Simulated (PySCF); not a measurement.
## A survey of ¹⁹F NMR shifts

Gas phase, non-relativistic Hamiltonian, one computed conformer, one averaged value for each set of equivalent atoms. Coordinates at the GFN2-xTB level; shieldings: GIAO PBE0/pcSseg-1; PySCF 2.14.

Shieldings were converted by a linear fit to measured shifts: ¹⁹F: δ = 146.13 − 0.903σ +14.6 on sp3 carbon (rms 6.0 ppm, 223 shifts, 7.0 ppm with the 5 outliers that the fit left out vs CFCl3, solution or neat liquid). A few per cent of atoms miss by over 2 rms, more outside the fitted compound classes.

Question: Give the ¹⁹F shifts of `Fc1ccccc1C(F)(F)F`.

Answer: 
| compound | environment | δ (ppm) |
| --- | --- | --- |
| [F:1][c:2]1[cH:3][cH:4][cH:5][cH:6][c:7]1[C:8]([F:9])([F:10])[F:11] | F9/10/11: fluorine of a CF3 group (×3) | -63.0 |
| [F:1][c:2]1[cH:3][cH:4][cH:5][cH:6][c:7]1[C:8]([F:9])([F:10])[F:11] | F1: aryl fluorine | -110.5 |

Question: Order these by ¹⁹F shift, lowest first.
A. C/C(=C/C#N)CF
B. C=Cc1cnnc(C)c1F
C. F[C@@H]1[SiH2]C[SiH2]C[Si@H]1P
D. C#Cc1cnncc1F

Answer: C (-265.7 ppm, fluorine on an sp3 carbon), A (-228.1 ppm, fluorine on an sp3 carbon), B (-135.3 ppm, aryl fluorine), D (-120.5 ppm, aryl fluorine).

Run times: 5 timed runs behind this (PBE0/pcSseg-1 NMR shielding; inputs of 12 to 20 atoms) needed 21 to 87 s of wall time each (median 30 s), on one thread of Arm Neoverse N1 or Arm Neoverse V1 (where recorded). Some hosts were shared with other jobs.
